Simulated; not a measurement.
Reaction (ligand exchange at a Zn–O bond): `[ZnH][O][GeH3]` + `OC(F)F` → `FC(F)[O][ZnH]` + `[OH][GeH3]`

Calculated with an electronic-structure code (gas phase, PBE0-D4/def2-TZVP geometries, no zero-point term in ΔE). CCSD(T)/CBS adds triple-zeta CCSD(T) − MP2 to the extrapolated MP2 energy (def2 sets, frozen cores). DFT in def2-TZVPP. For Ge outer-core shells are correlated without core-valence functions, which leaves a few kJ/mol of doubt a bond. Scalar relativity is left out up to krypton. One conformer a species, not always the lowest.

```tsv
level	ΔE (eV)
revPBE	-0.14
r2SCAN	-0.13
```

Problem. What does CCSD(T)/CBS give? (Estimate.)

Solution. The program gave: -0.11 eV. The listed levels differ from it by -0.03, -0.02 eV.

Largest T1 diagnostic among the species: 0.016.

Leaving LDA and LC-ωPBE aside and taking each functional with its dispersion term where it has one, the values, not all of them listed here, spread over 0.05 eV, from revPBE-D4 to PBE-QIDH. LDA lies +0.03 eV from PBE without D4.

Wall-clock times of runs on species here: PBE0-D4/def2-TZVP vibrational analysis (4 runs), 11 s to 2.5 min each. They ran on 2 to 4 threads of various Arm Neoverse and Intel Xeon processors (where recorded). Some shared hosts; development build.
